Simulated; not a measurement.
Results of a calculation; reference values are marked as such.
Eu+, configuration [Xe] 4f7 6s1. Level of theory: scalar-relativistic Kohn-Sham, PBE, spin-polarised, spherical densities, finite nucleus; open shells are filled with parallel spins first (spin-orbit coupling, left out, can overturn this in heavy ions); Fermi nuclear charge, rms radius 5.1115 fm (a radial shooting solver on a logarithmic mesh with Libxc functionals).

Unscreened Slater integrals over Kohn-Sham orbitals (eV). They are taken over the spin-up orbitals.

F0(6s,6s): 6.4383
F0(6s,4f): 8.3382
G3(6s,4f): 0.34538
F0(6s,5p): 7.9839
G1(6s,5p): 0.62860
F0(6s,5s): 8.1134
G0(6s,5s): 0.33307
F0(4f,4f): 27.173
F2(4f,4f): 12.505
F4(4f,4f): 7.7698
F6(4f,4f): 5.5689
F0(4f,5p): 17.954
F2(4f,5p): 6.3956
G2(4f,5p): 3.6442
G4(4f,5p): 2.7388
F0(4f,5s): 20.258
G3(4f,5s): 4.1463
F0(5p,5p): 15.179
F2(5p,5p): 8.1443
F0(5p,5s): 16.316
G1(5p,5s): 10.850
F0(5s,5s): 17.820

Derived for the open shells (J is the average intra-shell exchange parameter used in DFT+U). 4f: F4/F2 = 0.621, F6/F2 = 0.445, J = (286 F2 + 195 F4 + 250 F6)/6435 = 1.008 eV.

The run behind this took 0.2 s of wall time on one thread (processor not recorded).
